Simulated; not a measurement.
Species: the lawrencium ion Lr74+. Configuration: [Ar] 3d10 4f1 (not the ground configuration). All-electron calculation, scalar-relativistic Kohn-Sham, exchange-only LDA, spin-polarised, spherical densities, finite nucleus; open shells are filled with parallel spins first (spin-orbit coupling, left out, can overturn this in heavy ions); Fermi nuclear charge, rms radius 5.95 fm (estimated from 0.836 A^(1/3) + 0.57 fm). Program: a radial shooting solver on a logarithmic mesh with Libxc functionals.

Unscreened Slater integrals over Kohn-Sham orbitals (cm^-1). They are taken over the spin-up orbitals. Empty in this configuration: 4s.

F0(4f,4f): 879700
F2(4f,4f): 484490
F4(4f,4f): 321390
F6(4f,4f): 236960
F0(4f,3d): 1063200
F2(4f,3d): 400440
F4(4f,3d): 226240
G1(4f,3d): 388240
G3(4f,3d): 233010
G5(4f,3d): 162580
F0(4f,3p): 1048800
F2(4f,3p): 443140
G2(4f,3p): 350040
G4(4f,3p): 235170
F0(4f,3s): 1058300
G3(4f,3s): 260150
F0(4f,4s): 840430
G3(4f,4s): 283130
F0(3d,3d): 1708000
F2(3d,3d): 877980
F4(3d,3d): 566780
F0(3d,3p): 1603400
F2(3d,3p): 770390
G1(3d,3p): 837440
G3(3d,3p): 556210
F0(3d,3s): 1646600
G2(3d,3s): 710440
F0(3d,4s): 1017400
G2(3d,4s): 106380
F0(3p,3p): 1545600
F2(3p,3p): 767200
F0(3p,3s): 1578300
G1(3p,3s): 1027200
F0(3p,4s): 1000100
G1(3p,4s): 108740
F0(3s,3s): 1617000
F0(3s,4s): 1009600
G0(3s,4s): 82475
F0(4s,4s): 820940

Derived for the open shells (J is the average intra-shell exchange parameter used in DFT+U). 4f: F4/F2 = 0.663, F6/F2 = 0.489, J = (286 F2 + 195 F4 + 250 F6)/6435 = 40480 cm^-1.

The run behind this needed 0.16 s of wall time on one thread (processor not recorded).
